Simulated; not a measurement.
The gallium ion Ga3+, 28 electrons, occupied as [Ar] 3d10. Calculated with a radial shooting solver on a logarithmic mesh with Libxc functionals: scalar-relativistic Kohn-Sham, SCAN, spin-polarised, spherical densities, finite nucleus; meta-GGA in the generalised Kohn-Sham scheme; Fermi nuclear charge, rms radius 3.9973 fm.

Normalised radial functions P(r) = r R(r), r in bohr:

```
   r/bohr * 3s, o 3p, + 3d (the largest magnitude, 1.38, reaches the edge; | marks zero, & curves that meet)
 0.002114                             & *
 0.002403                             & *
 0.002753                             & *
 0.003129                             & *
 0.003556                             &  *
 0.004074                             &  *
  0.00463                             &  *
 0.005305                             &   *
 0.006029                             &   *
 0.006853                             &    *
 0.007851                             &    *
 0.008923                             &     *
  0.01022                             +o    *
  0.01162                             +o     *
  0.01321                             +o     *
  0.01513                             +o      *
   0.0172                             + o     *
   0.0197                             + o     *
  0.02239                             + o     *
  0.02545                             +  o    *
  0.02916                             +   o   *
  0.03314                             +   o   *
  0.03796                             +    o *
  0.04315                             +     &
  0.04904                             |+  *  o
  0.05618                             |+*      o
  0.06386                             *+        o
  0.07316                          *  |+         o
  0.08315                       *     | +         o
   0.0945                    *        |  +         o
   0.1083                  *          |  +          o
   0.1231                *            |   +        o
   0.1399               *             |     +      o
   0.1602               *             |      +   o
   0.1821                *            |        &
   0.2086                   *         |    o     +
   0.2371                        *    o            +
   0.2695                        o    |*             +
   0.3088                   o         |      *         +
   0.3509              o              |             *    +
   0.4021         o                   |                   &
    0.457      o                      |                    +  *
   0.5194    o                        |                     +    *
    0.595   o                         |                     +    *
   0.6763     o                       |                    +   *
   0.7748       o                     |                  +  *
   0.8806           o                 |                +*
    1.001               o             |            * +
    1.147                  o          |        *   +
    1.303                      o      |     *    +
    1.493                        o    |  *    +
    1.697                          o  | *   +
    1.929                           o |*   +
     2.21                            o*  +
    2.511                             & +
    2.877                             &+
     3.27                             &+
    3.717                             &
    4.258                             &
     4.84                             &
    5.545                             &
    6.302                             &
```

3s: eigenvalue -186.62 eV, 2 radial nodes at r = 0.0629, 0.266 bohr, <r> = 0.651 bohr, 90 % of the charge inside 0.974 bohr. 3p: eigenvalue -135.49 eV, 1 radial node at r = 0.240 bohr, <r> = 0.678 bohr, 90 % of the charge inside 1.04 bohr. 3d: eigenvalue -52.855 eV, 0 radial nodes, <r> = 0.784 bohr, 90 % of the charge inside 1.33 bohr.

Time and hardware: the calculation behind this needed 0.17 s of wall time on one thread (processor not recorded).
